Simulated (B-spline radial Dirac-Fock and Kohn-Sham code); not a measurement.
Calculated with an atomic code on a B-spline grid, using relaxed Dirac-Fock hole states (ΔSCF) with Breit and QED corrections and a finite nucleus. Free neutral atoms.

Task: Order these X-ray lines by photon energy, lowest first.
A. Tl Lβ5
B. Pd Kα1
C. Rh Kα1
D. At Lγ1
E. Tl Lβ7
F. Ag Kα2

Result: E (12515.9 eV), A (12644.0 eV), D (16245.7 eV), C (20214.3 eV), B (21175.6 eV), F (21988.4 eV).
